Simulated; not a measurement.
Relaxation of [C3H11OSi]+ (intended: SMILES C[Si](C)(C)[OH2+]; torsions set: C1-Si2-C3-H9 = 90 deg, C1-Si2-C4-H12 = 90 deg). Method: B3LYP (VWN5)/def2-TZVP, restricted.

Input:
```yaml
crystal:
  periodic: [false, false, false]
  atoms:
    - { symbol: C, position_ang: [-0.0194, 1.5947, -1.0826] }
    - { symbol: Si, position_ang: [0.1876, -0.049, -0.1763] }
    - { symbol: C, position_ang: [-0.5962, -1.5974, -0.9189] }
    - { symbol: C, position_ang: [1.6381, -0.2299, 1.0179] }
    - { symbol: O, position_ang: [-1.2627, 0.2055, 1.2802] }
    - { symbol: H, position_ang: [0.6786, 1.6634, -1.9134] }
    - { symbol: H, position_ang: [0.1763, 2.4484, -0.4372] }
    - { symbol: H, position_ang: [-1.0172, 1.7137, -1.5006] }
    - { symbol: H, position_ang: [0.0839, -2.1088, -1.5978] }
    - { symbol: H, position_ang: [-1.4851, -1.3468, -1.4917] }
    - { symbol: H, position_ang: [-0.9034, -2.3114, -0.1571] }
    - { symbol: H, position_ang: [1.3718, 0.0741, 2.0279] }
    - { symbol: H, position_ang: [1.963, -1.2658, 1.0719] }
    - { symbol: H, position_ang: [2.5035, 0.3571, 0.7118] }
    - { symbol: H, position_ang: [-1.1179, 0.7157, 2.0861] }
    - { symbol: H, position_ang: [-2.201, 0.136, 1.0803] }
basis:
  gaussian: { orbitals: def2-TZVP }
hamiltonian:
  xc: b3lyp5
total_charge: 1
magnetization:
  spin_polarized: false
relax:
  f_tol: 0.004
  max_steps: 150
  escape_saddle: false
```

Output:

```
[...]
these checks for a lower state are left out or cut short: starts, cluster_reference, orbital_swaps, neighbouring_geometries, increment
integrals: 0.16 GiB planned
1436 factors; their error is unknown
mean field: 1.42 GiB planned
mean field -13208.34123801 eV, -485.3975875615 hartree, gradient 1.5e-5 eV, S^2 0.000000; 0 other end points of the search recorded, 0 dependent functions left out
the calculation of the forces begins
reference -13208.34152130 eV, -485.3975979723 hartree; 25, 25 occupied and 202, 202 virtual orbitals, 1436 factors
relax step   9: F+E_penalty+E_count = -13208.34123801 eV  Δ(F+E_penalty+E_count) = -1.783e-3 eV  max|allowed force component| = 1.137e-2 eV/Å  Δτ_max = 0.0422 Å  (29 SCF iters, accepted)
these checks for a lower state are left out or cut short: starts, cluster_reference, orbital_swaps, neighbouring_geometries, increment
integrals: 0.16 GiB planned
1436 factors; their error is unknown
mean field: 1.42 GiB planned
mean field -13208.34147944 eV, -485.3975964339 hartree, gradient 1.5e-5 eV, S^2 0.000000; 0 other end points of the search recorded, 0 dependent functions left out
the calculation of the forces begins
reference -13208.34176258 eV, -485.3976068392 hartree; 25, 25 occupied and 202, 202 virtual orbitals, 1436 factors
relax step  10: F+E_penalty+E_count = -13208.34147944 eV  Δ(F+E_penalty+E_count) = -2.414e-4 eV  max|allowed force component| = 9.703e-3 eV/Å  Δτ_max = 0.0218 Å  (29 SCF iters, accepted)
these checks for a lower state are left out or cut short: starts, cluster_reference, orbital_swaps, neighbouring_geometries, increment
integrals: 0.16 GiB planned
1436 factors; their error is unknown
mean field: 1.42 GiB planned
mean field -13208.34157644 eV, -485.3975999987 hartree, gradient 1.5e-5 eV, S^2 0.000000; 0 other end points of the search recorded, 0 dependent functions left out
the calculation of the forces begins
reference -13208.34185944 eV, -485.3976103988 hartree; 25, 25 occupied and 202, 202 virtual orbitals, 1436 factors
relax step  11: F+E_penalty+E_count = -13208.34157644 eV  Δ(F+E_penalty+E_count) = -9.700e-5 eV  max|allowed force component| = 1.538e-2 eV/Å  Δτ_max = 0.0239 Å  (29 SCF iters, accepted)
these checks for a lower state are left out or cut short: starts, cluster_reference, orbital_swaps, neighbouring_geometries, increment
integrals: 0.16 GiB planned
1436 factors; their error is unknown
mean field: 1.42 GiB planned
mean field -13208.34159735 eV, -485.3976007673 hartree, gradient 1.5e-5 eV, S^2 0.000000; 0 other end points of the search recorded, 0 dependent functions left out
the calculation of the forces begins
reference -13208.34188032 eV, -485.3976111661 hartree; 25, 25 occupied and 202, 202 virtual orbitals, 1436 factors
relax step  12: F+E_penalty+E_count = -13208.34159735 eV  Δ(F+E_penalty+E_count) = -2.091e-5 eV  max|allowed force component| = 5.232e-3 eV/Å  Δτ_max = 0.0030 Å  (31 SCF iters, accepted)
these checks for a lower state are left out or cut short: starts, cluster_reference, orbital_swaps, neighbouring_geometries, increment
integrals: 0.16 GiB planned
1436 factors; their error is unknown
mean field: 1.42 GiB planned
mean field evaluation 96: about -13208.3346 eV, gradient 3.8e-4 eV
mean field -13208.34160430 eV, -485.3976010226 hartree, gradient 1.5e-5 eV, S^2 0.000000; 0 other end points of the search recorded, 0 dependent functions left out
the calculation of the forces begins
reference -13208.34188724 eV, -485.3976114203 hartree; 25, 25 occupied and 202, 202 virtual orbitals, 1436 factors
relax step  13: F+E_penalty+E_count = -13208.34160430 eV  Δ(F+E_penalty+E_count) = -6.947e-6 eV  max|allowed force component| = 3.105e-3 eV/Å  Δτ_max = 0.0048 Å  (31 SCF iters, accepted)
these checks for a lower state are left out or cut short: starts, cluster_reference, orbital_swaps, neighbouring_geometries, increment
integrals: 0.16 GiB planned
1436 factors; their error is unknown
mean field: 1.42 GiB planned
mean field -13208.34160776 eV, -485.3976011498 hartree, gradient 1.5e-5 eV, S^2 0.000000; 0 other end points of the search recorded, 0 dependent functions left out
the calculation of the forces begins
reference -13208.34189067 eV, -485.3976115465 hartree; 25, 25 occupied and 202, 202 virtual orbitals, 1436 factors
relax step  14: F+E_penalty+E_count = -13208.34160776 eV  Δ(F+E_penalty+E_count) = -3.462e-6 eV  max|allowed force component| = 2.261e-3 eV/Å  Δτ_max = 0.0041 Å  (31 SCF iters, accepted)
these checks for a lower state are left out or cut short: starts, cluster_reference, orbital_swaps, neighbouring_geometries, increment
integrals: 0.16 GiB planned
1436 factors; their error is unknown
mean field: 1.42 GiB planned
mean field -13208.34161154 eV, -485.3976012887 hartree, gradient 1.5e-5 eV, S^2 0.000000; 0 other end points of the search recorded, 0 dependent functions left out
the calculation of the forces begins
reference -13208.34189442 eV, -485.3976116841 hartree; 25, 25 occupied and 202, 202 virtual orbitals, 1436 factors
relax step  15: F+E_penalty+E_count = -13208.34161154 eV  Δ(F+E_penalty+E_count) = -3.780e-6 eV  max|allowed force component| = 2.227e-3 eV/Å  Δτ_max = 0.0056 Å  (31 SCF iters, accepted)
these checks for a lower state are left out or cut short: starts, cluster_reference, orbital_swaps, neighbouring_geometries, increment
integrals: 0.16 GiB planned
1436 factors; their error is unknown
mean field: 1.42 GiB planned
mean field -13208.34161540 eV, -485.3976014306 hartree, gradient 1.5e-5 eV, S^2 0.000000; 0 other end points of the search recorded, 0 dependent functions left out
the calculation of the forces begins
reference -13208.34189821 eV, -485.3976118237 hartree; 25, 25 occupied and 202, 202 virtual orbitals, 1436 factors
relax step  16: F+E_penalty+E_count = -13208.34161540 eV  Δ(F+E_penalty+E_count) = -3.862e-6 eV  max|allowed force component| = 4.305e-3 eV/Å  Δτ_max = 0.0105 Å  (30 SCF iters, accepted)
these checks for a lower state are left out or cut short: starts, cluster_reference, orbital_swaps, neighbouring_geometries, increment
integrals: 0.16 GiB planned
1436 factors; their error is unknown
mean field: 1.42 GiB planned
mean field evaluation 128: about -13208.3416 eV, gradient 1.5e-5 eV
mean field -13208.34161629 eV, -485.3976014632 hartree, gradient 1.5e-5 eV, S^2 0.000000; 0 other end points of the search recorded, 0 dependent functions left out
the calculation of the forces begins
reference -13208.34189909 eV, -485.3976118558 hartree; 25, 25 occupied and 202, 202 virtual orbitals, 1436 factors
relax step  17: F+E_penalty+E_count = -13208.34161629 eV  Δ(F+E_penalty+E_count) = -8.860e-7 eV  max|allowed force component| = 2.862e-3 eV/Å  Δτ_max = 0.0016 Å  (31 SCF iters, accepted)
integrals: 0.16 GiB planned
1436 factors; their error is unknown
mean field: 1.42 GiB planned
mean field -13208.34161629 eV, -485.3976014632 hartree, gradient 1.5e-5 eV, S^2 0.000000; 1 other end points of the search recorded, 0 dependent functions left out
the calculation of the forces begins
reference -13208.34189909 eV, -485.3976118558 hartree; 25, 25 occupied and 202, 202 virtual orbitals, 1436 factors
Total energy: -13208.34189909 eV, -485.3976118558 hartree
Atom 0 at    -0.037902     1.575435    -0.989969 Å, force     0.000287     0.000044     0.000398 eV/Å
Atom 1 at     0.076052    -0.021234    -0.066749 Å, force    -0.000299    -0.000103    -0.000484 eV/Å
Atom 2 at    -0.541087    -1.519373    -0.953769 Å, force    -0.000070     0.000054    -0.000307 eV/Å
Atom 3 at     1.558026    -0.230565     1.015804 Å, force     0.000296     0.000106     0.000206 eV/Å
Atom 4 at    -1.270047     0.132279     1.266165 Å, force    -0.002320     0.000953     0.001741 eV/Å
Atom 5 at     0.711467     1.575579    -1.788173 Å, force     0.000041     0.000004    -0.000176 eV/Å
Atom 6 at     0.169507     2.439114    -0.354659 Å, force     0.000038     0.000064    -0.000144 eV/Å
Atom 7 at    -1.012003     1.713613    -1.463877 Å, force    -0.000034    -0.000170     0.000048 eV/Å
Atom 8 at     0.152804    -1.754528    -1.767036 Å, force     0.000088    -0.000205    -0.000006 eV/Å
Atom 9 at    -1.519898    -1.362377    -1.413534 Å, force     0.000227     0.000073     0.000143 eV/Å
Atom 10 at    -0.589678    -2.394521    -0.303215 Å, force     0.000050     0.000007    -0.000130 eV/Å
Atom 11 at     1.743352     0.641248     1.648014 Å, force    -0.000002    -0.000231    -0.000142 eV/Å
Atom 12 at     1.487503    -1.118824     1.646274 Å, force     0.000002     0.000318    -0.000229 eV/Å
Atom 13 at     2.441115    -0.349897     0.380079 Å, force    -0.000482     0.000014     0.000305 eV/Å
Atom 14 at    -1.155812     0.664665     2.069332 Å, force    -0.000684    -0.001580    -0.002486 eV/Å
Atom 15 at    -2.213498     0.008885     1.075814 Å, force     0.002862     0.000653     0.001261 eV/Å
Dipole moment:    -0.571291     0.169401     0.496833 e Å
```

Vibrations at the relaxed geometry, end of the output:

```
Atom 9 at    -1.519899    -1.362377    -1.413534 Å, force     0.000241     0.000097     0.000099 eV/Å
Atom 10 at    -0.589678    -2.394521    -0.303215 Å, force     0.000050     0.000049    -0.000108 eV/Å
Atom 11 at     1.743352     0.641248     1.648014 Å, force    -0.000083    -0.000177    -0.000208 eV/Å
Atom 12 at     1.487503    -1.118824     1.646274 Å, force     0.000075     0.000219    -0.000280 eV/Å
Atom 13 at     2.441115    -0.349897     0.380079 Å, force    -0.000453    -0.000058     0.000321 eV/Å
Atom 14 at    -1.155812     0.664665     2.069332 Å, force    -0.000721    -0.001631    -0.002446 eV/Å
Atom 15 at    -2.213498     0.008885     1.075814 Å, force     0.002870     0.000694     0.001244 eV/Å
Dipole moment:    -0.571299     0.169400     0.496831 e Å
Vibrations: 74.41 135.99 152.68 156.57 183.51 199.74 230.94 240.05 243.46 280.28 443.33 619.26 657.35 701.59 707.01 717.58 776.66 808.90 856.22 893.24 908.03 1312.51 1312.57 1320.12 1438.14 1440.66 1442.33 1453.10 1453.70 1462.02 1639.97 3027.30 3028.01 3029.88 3090.54 3090.62 3093.00 3111.88 3113.29 3114.34 3700.68 3786.97 cm⁻¹, zero-point energy 3.685333 eV
```

Outcome: the intended bonds are there; minimum. Bonds are judged by distance (1.2 times the sum of covalent radii, 1.32 for bridging hydrogen, 1.5 where pieces are held stiffly; atoms across a flat four-ring of two O, N, S or halogen bridges, and doubly bridged s-block atoms, are not joined).
